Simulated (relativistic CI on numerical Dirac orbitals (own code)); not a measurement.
**Inner-shell lines of Ho43+**

Computed by Dirac-Coulomb-Breit CI, KLI orbitals optimised for each configuration, QED by a radiative potential, unscaled Slater integrals (own radial code, finite nucleus).

Configuration list (outside the closed core 1s2 2s2 3s2 3p6): 2p⁶3d⁶, 2p⁵3d⁷, 2p⁵3d⁶4s. Levels of other configurations are missing.

The table holds the strongest lines. The upper levels have an inner-shell vacancy. Auger decay, open to those above the ionisation limit, is not computed, and radiative decays to configurations outside the model are missing too. Absolute energies can be off by a few tenths of a per cent, so close lines can change order. LS names give the leading component, which can be well under half, for lower levels too. Brackets number the levels in order of energy.

```csv
E (eV),Upper,Lower,A (s⁻¹),gA (s⁻¹)
6884.5,2p⁵3d⁷ ³H°5 [56],2p⁶3d⁶ ³G5 [8],4.97e+14,5.47e+15
6890.8,2p⁵3d⁷ ³H°6 [61],2p⁶3d⁶ ³H6 [7],8.36e+14,1.09e+16
6894.3,2p⁵3d⁷ ⁵D°3 [57],2p⁶3d⁶ ⁵D3 [4],9.02e+14,6.32e+15
6895.8,2p⁵3d⁷ ³G°4 [74],2p⁶3d⁶ ¹G4 [12],6.08e+14,5.47e+15
6896.1,2p⁵3d⁷ ³F°4 [42],2p⁶3d⁶ ³F4 [1],1.21e+15,1.09e+16
6896.5,2p⁵3d⁷ ¹F°3 [104],2p⁶3d⁶ ¹G4 [30],1.03e+15,7.18e+15
6897.9,2p⁵3d⁷ ³D°2 [79],2p⁶3d⁶ ³F3 [15],1.03e+15,5.17e+15
6901.9,2p⁵3d⁷ ³D°3 [101],2p⁶3d⁶ ³F4 [27],1.10e+15,7.70e+15
6902.5,2p⁵3d⁷ ³G°4 [92],2p⁶3d⁶ ³H5 [19],1.05e+15,9.45e+15
6902.7,2p⁵3d⁷ ¹H°5 [95],2p⁶3d⁶ ¹I6 [21],1.29e+15,1.42e+16
6904.6,2p⁵3d⁷ ³D°3 [44],2p⁶3d⁶ ³F4 [1],1.30e+15,9.08e+15
6906.6,2p⁵3d⁷ ³G°5 [70],2p⁶3d⁶ ³H6 [7],1.19e+15,1.30e+16
6907.4,2p⁵3d⁷ ³F°4 [71],2p⁶3d⁶ ³G5 [8],1.26e+15,1.13e+16
6908.6,2p⁵3d⁷ ³G°3 [94],2p⁶3d⁶ ³H4 [18],8.28e+14,5.79e+15
6908.9,2p⁵3d⁷ ³G°3 [67],2p⁶3d⁶ ⁵D4 [5],1.13e+15,7.94e+15
7697.1,2p⁵3d⁷ ³F°3 [112],2p⁶3d⁶ ¹G4 [12],7.38e+14,5.17e+15
7698.4,2p⁵3d⁷ ³I°6 [120],2p⁶3d⁶ ¹I6 [21],4.87e+14,6.33e+15
7699.8,2p⁵3d⁷ ³G°5 [108],2p⁶3d⁶ ³H6 [7],7.75e+14,8.53e+15
7707.7,2p⁵3d⁷ ¹G°4 [138],2p⁶3d⁶ ¹G4 [30],9.34e+14,8.40e+15
7712.8,2p⁵3d⁷ ³G°5 [126],2p⁶3d⁶ ¹I6 [21],7.26e+14,7.98e+15
```

Timing: the calculation behind this took 1.7 s on one thread (processor not recorded).
